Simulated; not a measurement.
The numbers below are computed, except where a source is named.
Species: Fr I. Configuration: [Rn] 7s1.

Level of theory: scalar-relativistic Kohn-Sham, LDA (Slater exchange, Perdew-Wang correlation), spin-polarised, spherical densities, point nucleus; open shells are filled with parallel spins first (spin-orbit coupling, left out, can overturn this in heavy ions); hard spherical wall at 12 bohr (a radial shooting solver on a logarithmic mesh with Libxc functionals).

Energy parts (eV):
| part | energy |
|---|---|
| total | -659769.94 |
| kinetic | 760042.99 |
| electron-nucleus | -1658176.07 |
| Hartree | 249668.32 |
| exchange-correlation | -11305.18 |

Orbitals (lengths in bohr, moments of r in powers of bohr; r(90%) holds 90 % of the orbital's charge):
| orbital | occ. | eigenvalue (eV) | r(90%) |
|---|---|---|---|
| 1s up | 1 | -101343.0 | 0.0273 |
| 1s down | 1 | -101343.0 | 0.0273 |
| 2s up | 1 | -18540.55 | 0.0970 |
| 2s down | 1 | -18540.55 | 0.0970 |
| 2p up | 3 | -15671.56 | 0.0935 |
| 2p down | 3 | -15671.56 | 0.0935 |
| 3s up | 1 | -4572.923 | 0.236 |
| 3s down | 1 | -4572.921 | 0.236 |
| 3p up | 3 | -3764.838 | 0.245 |
| 3p down | 3 | -3764.836 | 0.245 |
| 3d up | 5 | -3003.748 | 0.230 |
| 3d down | 5 | -3003.746 | 0.230 |
| 4s up | 1 | -1105.395 | 0.501 |
| 4s down | 1 | -1105.392 | 0.501 |
| 4p up | 3 | -840.9707 | 0.543 |
| 4p down | 3 | -840.9673 | 0.543 |
| 4d up | 5 | -555.0012 | 0.581 |
| 4d down | 5 | -554.9974 | 0.581 |
| 4f up | 7 | -244.3436 | 0.622 |
| 4f down | 7 | -244.3397 | 0.622 |
| 5s up | 1 | -221.7807 | 1.06 |
| 5s down | 1 | -221.7732 | 1.06 |
| 5p up | 3 | -143.4215 | 1.21 |
| 5p down | 3 | -143.4117 | 1.21 |
| 5d up | 5 | -57.5610 | 1.52 |
| 5d down | 5 | -57.5460 | 1.52 |
| 6s up | 1 | -28.5680 | 2.53 |
| 6s down | 1 | -28.5383 | 2.52 |
| 6p up | 3 | -12.2414 | 3.34 |
| 6p down | 3 | -12.1543 | 3.31 |
| 7s up | 1 | -2.4053 | 7.49 |
| 7s down | 0 | -1.9253 | 7.61 |
| 7p up | 0 | -0.3887 | 8.91 |
| 6d up | 0 | -0.2313 | 7.93 |
| 7p down | 0 | 0.0198 | 9.05 |
| 6d down | 0 | 0.1814 | 8.05 |

The highest occupied level is 7s up at -2.405 eV. Summed over all electrons, <r^2> = 95.91 bohr^2, which gives a Langevin (diamagnetic) susceptibility term of -76 x 10^-6 cm^3/mol. The density falls to 0.001 e/bohr^3 at r = 4.96 bohr.

Timing: the run behind this needed 0.36 s on one thread (processor not recorded).
